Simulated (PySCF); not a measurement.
Lv(110+) (livermorium, charge +110): Hartree-Fock from Schrödinger to Dirac-Coulomb-Breit

Occupied: 1s1/2, 2s1/2, 2p1/2. Hartree-Fock calculated with PySCF 2.14 in an even-tempered Gaussian basis (17 s from 45 bohr⁻², ratio 2.3; 16 p from 54 bohr⁻², ratio 2.3), Gaussian nucleus throughout. NR is non-relativistic, sf-X2C the spin-free one-electron X2C Hamiltonian, X2C adds the bare one-electron spin-orbit term, X2C-SNSO screens it by Boettger's factors, DC is four-component Dirac-Coulomb, and the Gaunt and Breit terms are added at first order (total energies over the DC spinors, levels after relaxing the spinors in that mean field). QED terms are absent. Levels marked empty are virtual spinors of this ion.

```
   level (eV)        X2C   X2C-SNSO
        1s1/2  -228256.0  -228275.3
        2s1/2   -58848.0   -58853.4
        2p1/2   -58699.1   -58370.3
2p3/2 (empty)   -43801.8   -43848.4
3s1/2 (empty)   -23836.3   -23837.5
```

Question: Where do the four-component calculations put these levels?

Answer: 1s1/2: DC -228722.1, DC+Gaunt -227683.5, DC+Breit -227713.8; 2s1/2: DC -58941.8, DC+Gaunt -58809.3, DC+Breit -58821.5; 2p1/2: DC -58526.3, DC+Gaunt -58260.5, DC+Breit -58278.9; 2p3/2 (empty): DC -43869.3, DC+Gaunt -43783.8, DC+Breit -43804.0; 3s1/2 (empty): DC -23860.4, DC+Gaunt -23825.1, DC+Breit -23830.3 (eV).

```csv
Hamiltonian,E (hartree),E − E(DC) (hartree),CPU seconds
X2C,-26034.5203,14.2398,0.3
X2C-SNSO,-26010.0918,38.6682,0.29
DC,-26048.7601,0.0000,13
DC+Gaunt,-25994.7757,53.9844,22
DC+Breit,-25997.0878,51.6722,61
```

Weight of the small component: 1s1/2 0.226, 2s1/2 0.0582, 2p1/2 0.0589, 2p3/2 0.0440, 3s1/2 0.0234.

The whole ladder took 100 s of wall time on 1 thread of Neoverse-V2 (shared host), launched as `OMP_NUM_THREADS=1 python relrun3.py TASK.json OUT` (a driver that calls PySCF for each Hamiltonian).
